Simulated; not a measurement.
The structure below was handed to an optimiser as a first guess. C2H4Ga2 (intended: SMILES [GaH2][C]#[C][GaH2]), all coordinates scaled by 1.40.

```xyz
8

Ga     3.4582     0.4270     1.0751
C      0.8059    -0.1627     0.3367
C     -0.7828    -0.5023    -0.1144
Ga    -3.4234    -1.0590    -0.9139
H      4.9348    -0.8686     0.9464
H      4.0030     2.7019     0.6875
H     -4.0972     0.2435    -2.7701
H     -4.8984    -0.7798     0.7527
```
Charge 0, spin multiplicity 1.

Level of theory: PBE/def2-TZVP, restricted.

After 23 energy evaluations the energy has fallen by 302.9 kcal/mol and the intended bonds are there. Against the start: Newly counted as bonds: Ga1–C2 (2.82 → 1.92 Å), Ga1–H5 (1.97 → 1.57 Å), Ga1–H6 (2.37 → 1.57 Å), C3–Ga4 (2.81 → 1.92 Å), Ga4–H7 (2.37 → 1.57 Å), Ga4–H8 (2.24 → 1.57 Å). The end point (D2d): minimum.

Final geometry:
```xyz
8

Ga     2.4454     0.3898     0.5573
C      0.5951     0.0946     0.1356
C     -0.5950    -0.0950    -0.1355
Ga    -2.4454    -0.3898    -0.5573
H      3.4015    -0.8534     0.5919
H      2.9105     1.8598     0.8466
H     -2.8778    -0.3252    -2.0639
H     -3.4342    -0.6809     0.6252
```

Bonds are judged by distance (1.2 times the sum of covalent radii, 1.32 for bridging hydrogen, 1.5 where pieces are held stiffly; atoms across a flat four-ring of two O, N, S or halogen bridges, and doubly bridged s-block atoms, are not joined).
